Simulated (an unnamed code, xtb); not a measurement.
One start relaxed at several levels (xtb for GFN2-xTB, else the unnamed code in def2-TZVP; the unnamed code runs restricted): C2H9ClSi2 (intended: SMILES C[SiH2][SiH2]CCl), positions of Si3 and C4 exchanged.

```xyz
14

C     -0.0001     1.9641    -1.5159
Si     0.6982     0.4062    -0.7629
Si    -0.0833    -1.9870     1.4679
C     -0.7632    -0.4215     0.7097
Cl     1.3759    -1.6121     2.4133
H     -0.9542     1.7297    -2.0310
H     -0.1846     2.7102    -0.7161
H      0.7241     2.3770    -2.2477
H      1.9612     0.7148    -0.0766
H      0.9408    -0.5861    -1.8202
H     -1.0139     0.5707     1.7655
H     -2.0229    -0.7251     0.0153
H     -0.8483    -2.4335     2.1354
H      0.1704    -2.7075     0.6634
```
Charge 0, spin multiplicity 1.

Bonds are judged by distance (1.2 times the sum of covalent radii, 1.32 for bridging hydrogen, 1.5 where pieces are held stiffly; atoms across a flat four-ring of two O, N, S or halogen bridges, and doubly bridged s-block atoms, are not joined).

```tsv
level	first stationary point	lowering from it (kcal/mol)	final structure	point group	Cl–Si bonds (Å)	C–Si bonds (Å)	C–H bonds (Å)	lowest mode (cm⁻¹)	rough cost (core-s, shared machine)
GFN2-xTB	minimum	0.0	C[SiH2]C[SiH2]Cl	C1	2.018	1.894 to 1.909	1.085 to 1.091	34	-
PBE	minimum	0.0	C[SiH2]C[SiH2]Cl	C1	2.078	1.869 to 1.893	1.100 to 1.105	25	600
PBE0	minimum	0.0	C[SiH2]C[SiH2]Cl	C1	2.062	1.857 to 1.881	1.093 to 1.098	22	1000
```

GFN2-xTB: The intended structure (SMILES C[SiH2][SiH2]CCl) lies 38.2 kcal/mol higher at this level.
PBE: The intended structure (SMILES C[SiH2][SiH2]CCl) lies 38.9 kcal/mol higher at this level.
PBE0: The intended structure (SMILES C[SiH2][SiH2]CCl) lies 41.3 kcal/mol higher at this level.
